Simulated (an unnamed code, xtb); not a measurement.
One start relaxed at several levels (xtb for GFN2-xTB, else the unnamed code in def2-TZVP; the unnamed code runs restricted): B(Me)3 (intended: SMILES CB(C)C), positions of B1 and C10 exchanged.

```xyz
13

B     -1.0035    -1.1936     0.2333
C     -0.0617     0.8314    -1.3371
H      0.9288     1.0676    -1.7222
H     -0.5411     1.7913    -1.1397
H     -0.6286     0.3518    -2.1317
C      1.0633     0.3683     1.1113
H      1.8322    -0.4051     1.1305
H      0.6322     0.3812     2.1107
H      1.5689     1.3171     0.9487
C     -0.0027     0.0050     0.0056
H     -0.9713    -1.6217     1.2326
H     -0.7848    -1.9961    -0.4717
H     -2.0317    -0.8972     0.0298
```
Charge 0, spin multiplicity 1.

Bonds are judged by distance (1.2 times the sum of covalent radii, 1.32 for bridging hydrogen, 1.5 where pieces are held stiffly; atoms across a flat four-ring of two O, N, S or halogen bridges, and doubly bridged s-block atoms, are not joined).

```
level     first stationary point  lowering from it (kcal/mol)  final structure  point group  B–C bonds (Å)  C–C bonds (Å)  B–H bonds (Å)  lowest mode (cm⁻¹)  rough cost (core-s, shared machine)
--------  ----------------------  ---------------------------  ---------------  -----------  -------------  -------------  -------------  ------------------  -----------------------------------
GFN2-xTB                 minimum                          0.0           BC(C)C           Cs          1.574          1.534          1.169                 151                                    -
PBE                      minimum                          0.0           BC(C)C           Cs          1.546          1.534          1.206                 179                                  300
PBE0                     minimum                          0.0           BC(C)C           Cs          1.546          1.525          1.199                 198                                  500
```

GFN2-xTB: Another start of this set ends 0.63 kcal/mol lower at this level (the intended structure, SMILES CB(C)C; C3h).
PBE: Another start of this set ends 28.8 kcal/mol lower at this level (the intended structure, SMILES CB(C)C; C1).
PBE0: Another start of this set ends 28.5 kcal/mol lower at this level (the intended structure, SMILES CB(C)C; C1).
